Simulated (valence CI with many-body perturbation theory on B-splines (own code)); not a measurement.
# Ra XVII: what the settings do

Calculated by relativistic CI+MBPT: four valence electrons over a frozen Dirac-Fock core [Xe] 4f14, a basis of 6 s, 6 p, 5 d, 5 f, 1 g functions for each j, with the one-electron correlation potential Σ1 (screened to all orders), the two-electron term Σ2, the three-electron term Σ3, Breit, model QED; selected single and double excitations, second order for the rest, scaled by the run's own slope (own B-spline code, finite nucleus).

No measured levels were compared; by estimate terms of the open shell hold to 2 to 4 % of their energy, and close levels can change places. Only levels of the ground parity were solved; by the run's estimate the other parity begins above the list, which can be wrong where configurations are misplaced.

The reference run has the lowest level (5d3/2^4) J=0 and an ionisation energy of 357.495 eV. Its largest variational space holds 9600 state functions.

Levels are named by their leading jj configuration (3d3/2^4 stands for four electrons in 3d with j = 3/2), which in mixed levels can hold well under half, so a name can repeat and another be missing. Letters in brackets count levels of one name in rising energy.

Changed runs:
A. screening of Σ1 on → off
B. hole-hole ladder in Σ2 on → off
C. highest l with Σ1, explicit Σ2 and valence Breit (higher l get mean screening factors) 3 → 1
D. start configuration 5d4 → 5d5 (bad on purpose)

Excitation energies of the reference run in cm⁻¹, and shifts in cm⁻¹:

| Level | Reference | A | B | C |
| --- | --- | --- | --- | --- |
| (5d3/2^3 5d5/2) J=1 | 42012 | +337 | -1025 | -1177 |
| (5d3/2^3 5d5/2) J=2 | 60635 | +395 | -963 | -1760 |
| (5d3/2^3 5d5/2) J=4 | 62524 | +339 | -1297 | -874 |
| (5d3/2^3 5d5/2) J=3 | 67204 | +380 | -952 | -1808 |
| (5d3/2^2 5d5/2^2) J=0 | 99678 | +652 | -531 | -3058 |
| (5d3/2^2 5d5/2^2) J=2 [a] | 103973 | +605 | -725 | -2854 |
| (5d3/2^2 5d5/2^2) J=4 [a] | 104067 | +674 | -1995 | -2145 |
| (5d3/2^2 5d5/2^2) J=3 [a] | 106503 | +653 | -1547 | -2693 |
| (5d3/2^2 5d5/2^2) J=5 | 114380 | +665 | -2440 | -1727 |
| (5d3/2^2 5d5/2^2) J=1 | 118287 | +674 | -348 | -3540 |
| (5d3/2^2 5d5/2^2) J=6 | 120109 | +672 | -2893 | -1227 |
| (5d3/2^2 5d5/2^2) J=3 [b] | 126350 | +649 | -741 | -3461 |
| Ionisation energy (eV) | 357.495 | +0.287 | -0.272 | -0.102 |

Run D: It gave no result: the electrons of core and valence do not add up to the charge. The program said: "core and valence hold 73 electrons, the ion has 72".

Run times: 4 of the runs behind this took 27 to 49 s of wall time each, on one thread of Intel Xeon 6975P-C (Granite Rapids). The hosts were shared with other jobs, which can slow a run.
